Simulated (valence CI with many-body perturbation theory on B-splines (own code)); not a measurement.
E1 transitions of Db LXXIII

Calculated by relativistic CI+MBPT: five valence electrons over a frozen Dirac-Fock core [Ar] 3d10, a basis of 11 s, 11 p, 10 d, 8 f, 5 g, 2 h functions for each j, with the one-electron correlation potential Σ1 (screened to all orders), the two-electron term Σ2, the three-electron term Σ3, Breit, model QED; selected single and double excitations, second order for the rest, scaled by the run's own slope (own B-spline code, finite nucleus).

No measured spectrum was set against this ion. As an estimate, large intervals hold to a few tenths of a per cent, small ones and those within an open d or f shell to about a per cent. Among the levels kept, up to 2200 cm⁻¹ of a level comes from second order outside the variational space, and about a tenth of that is noise between levels of different J, which matters for small intervals.

Lines 151 to 200 of 576 in falling wavelength, among levels below 1824.8 eV, chosen from the strongest by gf and those to the six lowest levels. Wavelengths and rates use the calculated energies. Electric multipoles are in the length gauge, E1 and E2 with the static RPA response of the core. Weak lines are less certain than strong ones. Lines between different terms over intervals too small for the method are left out, as are lines whose strength nearly cancels. Where a level lies close to another of its J and parity, the split of strength between their lines is uncertain. The highest levels of a list are the least certain.

Levels are named by their leading jj configuration (3d3/2^4 stands for four electrons in 3d with j = 3/2), which in mixed levels can hold well under half, so a name can repeat and another be missing. Letters in brackets count levels of one name in rising energy.

```csv
λ vac (nm),Upper,Lower,A (s⁻¹),log gf,Branch %
3.628,(4s 4p1/2^2 4p3/2 4f7/2) J=5/2 [a],(4s 4p1/2^2 4p3/2 4d5/2) J=5/2 [a],1.91e+11,-0.65,12.7
3.607,(4s^2 4p1/2 4d3/2 4f7/2) J=9/2 [b],(4s^2 4p1/2 4p3/2 4f5/2) J=7/2 [b],3.16e+11,-0.21,1.5
3.597,(4s^2 4p1/2 4p3/2 4f7/2) J=11/2,(4s^2 4p1/2 4p3/2 4d5/2) J=9/2,6.71e+11,0.19,100.0
3.580,(4s^2 4p1/2 4p3/2 4f7/2) J=9/2 [b],(4s^2 4p1/2 4p3/2 4d5/2) J=9/2,1.93e+11,-0.43,29.3
3.576,(4s 4p1/2^2 4p3/2 4f7/2) J=11/2,(4s 4p1/2^2 4p3/2 4d5/2) J=9/2,6.16e+11,0.15,87.1
3.572,(4s^2 4p1/2 4d5/2 4f7/2) J=3/2 [b],(4s^2 4p1/2 4d5/2^2) J=5/2,2.28e+11,-0.76,9.1
3.568,(4s^2 4p1/2 4p3/2 4f7/2) J=9/2 [a],(4s^2 4p1/2 4p3/2 4d5/2) J=7/2 [a],7.71e+11,0.17,94.7
3.548,(4s^2 4p1/2 4p3/2 4f7/2) J=5/2 [b],(4s^2 4p1/2 4p3/2 4d5/2) J=5/2 [a],2.64e+11,-0.52,24.9
3.540,(4s 4p1/2^2 4p3/2 4f7/2) J=9/2 [b],(4s 4p1/2^2 4p3/2 4d5/2) J=7/2 [a],1.03e+11,-0.71,1.8
3.540,(4s^2 4p1/2 4p3/2 4f7/2) J=7/2 [a],(4s^2 4p1/2 4p3/2 4d5/2) J=7/2 [a],9.74e+10,-0.83,3.6
3.533,(4s^2 4p1/2 4d3/2 4f5/2) J=9/2,(4s 4p1/2^2 4p3/2 4d5/2) J=7/2 [a],6.34e+10,-0.93,1.8
3.522,(4s 4p1/2^2 4p3/2 4f7/2) J=9/2 [a],(4s 4p1/2^2 4p3/2 4d5/2) J=9/2,1.82e+11,-0.47,20.2
3.497,(4s^2 4p1/2 4p3/2 4f7/2) J=3/2,(4s^2 4p1/2 4p3/2 4d5/2) J=3/2 [a],2.40e+11,-0.75,30.1
3.496,(4s^2 4p1/2 4p3/2 4f7/2) J=7/2 [b],(4s^2 4p1/2 4p3/2 4d5/2) J=7/2 [a],8.48e+10,-0.91,9.3
3.382,(4s^2 4p1/2 4d5/2 4f5/2) J=11/2,(4s^2 4p1/2 4p3/2 4f7/2) J=9/2 [b],5.49e+10,-0.95,2.1
3.297,(4s^2 4p1/2 4p3/2^2) J=5/2,(4s^2 4p1/2^2 4d3/2) J=3/2,2.55e+09,-2.60,75.8
3.291,(4s^2 4p1/2 4d5/2 4f5/2) J=9/2 [b],(4s^2 4p1/2 4p3/2 4f7/2) J=7/2 [b],7.58e+10,-0.91,2.2
3.253,(4s^2 4p1/2 4d5/2 4f5/2) J=9/2 [b],(4s^2 4p1/2 4p3/2 4f7/2) J=7/2 [a],2.76e+11,-0.36,8.1
3.231,(4s^2 4p1/2 4p3/2 4d5/2) J=7/2 [a],(4s^2 4p1/2 4p3/2^2) J=5/2,3.41e+09,-2.37,71.9
3.231,(4s^2 4p1/2 4p3/2 4d5/2) J=3/2 [a],(4s^2 4p1/2 4p3/2^2) J=1/2,8.98e+09,-2.25,0.8
3.217,(4s 4p1/2^2 4d5/2^2) J=5/2,(4s 4p1/2^2 4p3/2 4d5/2) J=3/2 [b],5.15e+11,-0.32,17.9
3.210,(4s 4p1/2^2 4d3/2 4d5/2) J=7/2 [b],(4s 4p1/2^2 4p3/2 4d3/2) J=5/2 [b],3.03e+11,-0.43,16.3
3.198,(4s 4p1/2^2 4p3/2 4d5/2) J=3/2 [a],(4s 4p1/2^2 4p3/2^2) J=3/2,5.75e+11,-0.45,18.6
3.187,(4s^2 4p1/2 4d5/2 4f5/2) J=9/2 [a],(4s^2 4p1/2 4p3/2 4f5/2) J=9/2,1.13e+11,-0.77,4.1
3.179,(4s^2 4p1/2 4d5/2 4f7/2) J=11/2 [a],(4s^2 4p1/2 4p3/2 4f7/2) J=9/2 [b],1.30e+11,-0.63,8.0
3.178,(4s 4p1/2^2 4d3/2 4d5/2) J=5/2 [b],(4s 4p1/2^2 4p3/2 4d3/2) J=5/2 [b],3.21e+11,-0.54,17.1
3.177,(4s 4p1/2^2 4d5/2^2) J=9/2,(4s 4p1/2^2 4p3/2 4d5/2) J=7/2 [b],7.34e+11,0.05,24.1
3.158,(4s 4p1/2^2 4d5/2^2) J=3/2,(4s 4p1/2^2 4p3/2 4d5/2) J=5/2 [b],3.75e+11,-0.65,11.6
3.158,(4s^2 4p1/2 4d5/2^2) J=3/2,(4s^2 4p1/2 4p3/2 4d5/2) J=1/2,9.32e+11,-0.25,26.4
3.157,(4s 4p1/2^2 4d5/2^2) J=7/2,(4s 4p1/2^2 4p3/2 4d5/2) J=5/2 [b],2.34e+12,0.45,69.0
3.149,(4s^2 4p3/2^2 4d5/2) J=1/2,(4s^2 4p3/2^3) J=3/2,6.93e+11,-0.69,94.1
3.146,(4s 4p1/2^2 4d3/2 4d5/2) J=7/2 [a],(4s 4p1/2^2 4p3/2 4d3/2) J=7/2,2.10e+11,-0.60,23.4
3.146,(4s^2 4p1/2 4d5/2 4f7/2) J=7/2 [a],(4s^2 4p1/2 4p3/2 4f7/2) J=7/2 [b],2.52e+11,-0.52,12.1
3.145,(4s^2 4p1/2 4d3/2 4d5/2) J=7/2,(4s^2 4p1/2 4p3/2 4d3/2) J=7/2,3.61e+11,-0.37,41.2
3.145,(4s^2 4p1/2 4d3/2 4f5/2) J=3/2 [a],(4s^2 4p1/2 4d3/2^2) J=3/2,3.06e+11,-0.74,10.2
3.144,(4s^2 4p1/2 4d5/2 4f7/2) J=3/2 [a],(4s^2 4p1/2 4p3/2 4f7/2) J=3/2,1.01e+12,-0.22,43.8
3.139,(4s^2 4p1/2 4d5/2^2) J=7/2,(4s^2 4p1/2 4p3/2 4d5/2) J=7/2 [b],1.42e+11,-0.78,3.6
3.135,(4s^2 4p1/2 4d5/2 4f7/2) J=9/2 [a],(4s^2 4p1/2 4p3/2 4f7/2) J=9/2 [b],8.37e+11,0.09,44.2
3.134,(4s^2 4p1/2 4p3/2 4d5/2) J=3/2 [a],(4s^2 4p1/2 4p3/2^2) J=5/2,1.11e+11,-1.18,10.1
3.130,(4s^2 4p1/2 4d5/2^2) J=5/2,(4s^2 4p1/2 4p3/2 4d5/2) J=3/2 [b],1.00e+12,-0.05,31.3
3.130,(4s^2 4p1/2 4d5/2 4f7/2) J=13/2,(4s^2 4p1/2 4p3/2 4f7/2) J=11/2,1.35e+12,0.44,99.9
3.126,(4s 4p1/2^2 4d5/2^2) J=3/2,(4s 4p1/2^2 4p3/2 4d5/2) J=3/2 [b],6.42e+11,-0.42,19.9
3.124,(4s^2 4p1/2 4d5/2 4f7/2) J=9/2 [a],(4s^2 4p1/2 4p3/2 4f7/2) J=7/2 [b],3.64e+11,-0.27,19.2
3.122,(4s^2 4p1/2 4d5/2 4f7/2) J=9/2 [a],(4s^2 4p1/2 4p3/2 4f7/2) J=11/2,8.01e+10,-0.93,4.2
3.122,(4s^2 4p1/2 4d5/2 4f7/2) J=5/2 [a],(4s^2 4p1/2 4p3/2 4f7/2) J=5/2 [b],1.01e+12,-0.06,43.7
3.121,(4s^2 4p1/2 4d5/2^2) J=9/2,(4s^2 4p1/2 4p3/2 4d5/2) J=7/2 [b],2.57e+12,0.57,79.0
3.118,(4s 4p1/2^2 4d3/2 4d5/2) J=5/2 [b],(4s 4p1/2^2 4p3/2 4d3/2) J=3/2 [b],4.33e+11,-0.42,23.0
3.116,(4s^2 4p1/2 4d5/2 4f7/2) J=7/2 [a],(4s^2 4p1/2 4p3/2 4f7/2) J=5/2 [a],6.80e+11,-0.10,32.6
3.116,(4s^2 4p1/2 4d5/2 4f5/2) J=9/2 [b],(4s^2 4p1/2 4p3/2 4f5/2) J=7/2 [c],2.25e+12,0.51,65.7
3.116,(4s^2 4p1/2 4d3/2 4d5/2) J=9/2,(4s^2 4p1/2 4p3/2 4d3/2) J=7/2,3.35e+11,-0.31,82.4
```

Problem. How does gf follow from A for the line at 3.291 nm?

Solution. gf = 1.4992 × (2J+1)_upper × A / σ², with σ = 3038568 cm⁻¹ and 2J+1 = 10: gf = 0.123.

The run behind this took 5.2 min (wall time) on one thread of Intel Xeon Platinum 8488C (Sapphire Rapids). The host was shared with other jobs.
